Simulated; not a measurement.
Candidate structures and what became of them. HfCl3(OH), drawn as [OH][Hf]([Cl])([Cl])[Cl]. Multiplicity 1 throughout.

Start A:

```xyz
6

Hf     0.3516     0.0317    -0.0558
Cl     2.3038     0.9012    -0.7503
Cl     0.7365    -0.7533     2.0074
Cl    -0.0288    -1.8003    -1.2978
O     -1.2314     0.9563    -0.0350
H     -2.1317     0.6644     0.1315
```
Charge 0, spin multiplicity 1.

Level of theory: PBE0/def2-TZVP with def2 ECPs, restricted.

```tsv
	start	first stationary point	final structure	point group; torsions Cl2-Hf1-O5-H6 (°)	ΔE (kcal/mol)
A	reference geometry (rough xTB geometry)	minimum	same bonds	C3v; 175	0.0
B	torsions set: Cl2-Hf1-O5-H6 = 120 deg	minimum	same bonds	C3v; 150	0.0
C	flat 2D drawing taken as the geometry	first-order saddle (Cs; mode on H/O; against the end: Cl–Hf 2.38/2.39 against 2.34 Å; sorted bond angles differing by up to 70°)	same bonds	C3v; -170	0.0
D	torsions set: Cl2-Hf1-O5-H6 = 0 deg	minimum	same bonds	C3v; 159	0.0
E	torsions set: Cl2-Hf1-O5-H6 = 90 deg	minimum	same bonds	C3v; 114	0.0
F	torsions set: Cl2-Hf1-O5-H6 = 60 deg	minimum	same bonds	C3v; 69	0.0
G	torsions set: Cl2-Hf1-O5-H6 = -60 deg	minimum	same bonds	C3v; -65	0.0
```

A symmetric start tends to keep its symmetry and may stop on a saddle point; such points were followed down their imaginary modes. ΔE is the electronic energy of the final structure above the lowest one found. All starts end in the same C3v structure, in which Hf–O–H is linear. The Cl–Hf–O–H torsion is undefined there, so the final torsions listed reflect only a slight residual bend and do not mark different conformers. Bonds are judged by distance (1.2 times the sum of covalent radii, 1.32 for bridging hydrogen, 1.5 where pieces are held stiffly; atoms across a flat four-ring of two O, N, S or halogen bridges, and doubly bridged s-block atoms, are not joined). These are local relaxations, not a global search.
Spin–orbit coupling is left out, which matters for heavy atoms.
